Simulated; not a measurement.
Results of a calculation; reference values are marked as such.
The germanium ion Ge+, configuration [Ar] 3d10 4s2 4p1.

Level of theory: Dirac Kohn-Sham, B86b exchange with PBE correlation, spin-unpolarised, spherical densities, point nucleus; open shells are shared between the two j in proportion to 2j + 1 (a radial shooting solver on a logarithmic mesh with Libxc functionals).

Energy parts (Ry):
total: -4198.10357
kinetic: 4287.14099
electron-nucleus: -10110.47462
Hartree: 1784.74272
exchange-correlation: -159.51265

Orbitals (lengths in bohr, moments of r in powers of bohr; r(max) is where P^2 peaks):
| orbital | occ. | eigenvalue (Ry) | <r^4> | r(max) | small-component weight |
|---|---|---|---|---|---|
| 1s1/2 | 2 | -806.2127 | 0.00002274 | 0.03072 | 1.34e-02 |
| 2s1/2 | 2 | -101.4682 | 0.004687 | 0.1761 | 2.60e-03 |
| 2p1/2 | 2 | -90.32500 | 0.003292 | 0.1392 | 2.58e-03 |
| 2p3/2 | 4 | -87.98144 | 0.003515 | 0.1421 | 2.53e-03 |
| 3s1/2 | 2 | -13.04798 | 0.3262 | 0.5424 | 5.95e-04 |
| 3p1/2 | 2 | -9.37436 | 0.4044 | 0.5375 | 5.44e-04 |
| 3p3/2 | 4 | -9.05998 | 0.4322 | 0.5460 | 5.30e-04 |
| 3d3/2 | 4 | -2.84353 | 1.159 | 0.5021 | 4.00e-04 |
| 3d5/2 | 6 | -2.80048 | 1.196 | 0.5049 | 3.96e-04 |
| 4s1/2 | 2 | -1.46217 | 36.04 | 1.711 | 7.09e-05 |
| 4p1/2 | 0.333333 | -0.84036 | 93.72 | 2.063 | 4.58e-05 |
| 4p3/2 | 0.666667 | -0.82239 | 99.34 | 2.096 | 4.46e-05 |

The highest occupied level is 4p3/2 at -11.189 eV. The density falls to 0.001 e/bohr^3 at r = 3.93 bohr.

The run behind this took 0.15 s (wall time) on one thread (processor not recorded).
